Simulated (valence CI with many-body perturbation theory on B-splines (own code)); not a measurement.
## Which ion has this spectrum?

A relativistic CI+MBPT calculation for an atom or ion with 31 electrons gives these levels (eV):

```tsv
J	Parity	E	g
1/2	odd	0.0	0.64
1/2	even	215.7	2.01
3/2	odd	1073.9	1.32
3/2	even	1262.0	1.60
5/2	even	1278.7	1.32
3/2	even	1298.5	1.02
1/2	even	1301.7	1.31
3/2	even	1390.8	0.79
3/2	odd	1513.5	1.30
3/2	odd	1562.7	0.51
5/2	even	1576.2	1.19
5/2	odd	1579.3	1.00
1/2	odd	1603.1	0.42
3/2	odd	1608.3	1.22
```

The energies are calculated, and their last digits are not significant.

Which is it?
A. Cn81+
B. Nh82+
C. Rg80+
D. Fl83+

D. Fl83+, ground level (4s^2 4p1/2) J=1/2.

A run of the calculation behind this took 86 s of wall time on one thread of Arm Neoverse V1. The host was shared with other jobs.
